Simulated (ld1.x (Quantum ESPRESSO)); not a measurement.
How hard is this Po TM potential?

| Property | Result |
| --- | --- |
| Element | polonium |
| Generator | ld1.x (Quantum ESPRESSO) 7.5 |
| Type | norm-conserving Troullier–Martins (Kleinman–Bylander form) |
| Functional | BLYP |
| Relativity | scalar-relativistic |
| Frozen core | [Xe] 4f14 5d10 |
| Valence charge | 6 |
| Reference configuration | 6s2 6p4 |
| Partial waves | 6s (bound): rc 1.45 bohr; 6p (bound): rc 2.10 bohr |
| Local potential | all-electron potential smoothed inside 1.10 bohr (lloc = -1) |
| Core correction | a·sin(br)/r model core inside 1.00 bohr |

The pseudo-atom Hamiltonian at the reference potential is diagonalised in spherical Bessel functions j_l(qr) that vanish at 20 bohr, with q² up to the cutoff. All-electron valence levels (Ry): 6s -1.2347, 6p -0.4030.

How do the lowest levels (Ry) of each channel move with the cutoff, and are there ghosts?

```json
{"cutoff (Ry)": "8", "s #1": "-1.3924", "s #2": "-0.0559", "p #1": "-0.3968", "p #2": "0.0175", "p #3": "0.1185", "d #1": "-0.4143", "d #2": "0.0557", "f #1": "0.1051", "f #2": "0.2306", "Σ f·Δε (mRy)": "340.0"}
{"cutoff (Ry)": "21", "s #1": "-10.2405", "s #2": "-1.0945", "p #1": "-3.9636", "p #2": "-0.4016", "p #3": "0.0177", "d #1": "-2.6365", "d #2": "0.0480", "f #1": "0.1051", "f #2": "0.2304", "Σ f·Δε (mRy)": "285.6"}
{"cutoff (Ry)": "40", "s #1": "-17.7582", "s #2": "-1.2285", "p #1": "-10.7679", "p #2": "-0.4029", "p #3": "0.0177", "d #1": "-4.9639", "d #2": "0.0409", "f #1": "0.1051", "f #2": "0.2303", "Σ f·Δε (mRy)": "12.5"}
{"cutoff (Ry)": "70", "s #1": "-19.3917", "s #2": "-1.2321", "p #1": "-13.3420", "p #2": "-0.4029", "p #3": "0.0177", "d #1": "-6.1563", "d #2": "0.0313", "f #1": "0.1051", "f #2": "0.2302", "Σ f·Δε (mRy)": "5.2"}
{"cutoff (Ry)": "110", "s #1": "-19.6866", "s #2": "-1.2336", "p #1": "-13.7706", "p #2": "-0.4030", "p #3": "0.0177", "d #1": "-6.3608", "d #2": "0.0277", "f #1": "0.1051", "f #2": "0.2302", "Σ f·Δε (mRy)": "2.1"}
{"cutoff (Ry)": "200", "s #1": "-19.7111", "s #2": "-1.2345", "p #1": "-13.7972", "p #2": "-0.4030", "p #3": "0.0177", "d #1": "-6.3771", "d #2": "0.0273", "f #1": "0.1051", "f #2": "0.2302", "Σ f·Δε (mRy)": "0.3"}
{"cutoff (Ry)": "400", "s #1": "-19.7117", "s #2": "-1.2347", "p #1": "-13.7972", "p #2": "-0.4030", "p #3": "0.0177", "d #1": "-6.3771", "d #2": "0.0273", "f #1": "0.1051", "f #2": "0.2302", "Σ f·Δε (mRy)": "0.0"}
```

Result: ghost states, extra bound levels that the all-electron valence spectrum of the same l lacks: s at -268.2 eV, p at -187.7 eV, d at -86.8 eV (a true bound ghost makes a file unfit for plane-wave use); 10 mRy is reached at 55 Ry and 1 mRy at 160 Ry.

Cost: the calculation behind this took 1.6 s of wall time on one thread (processor not recorded).
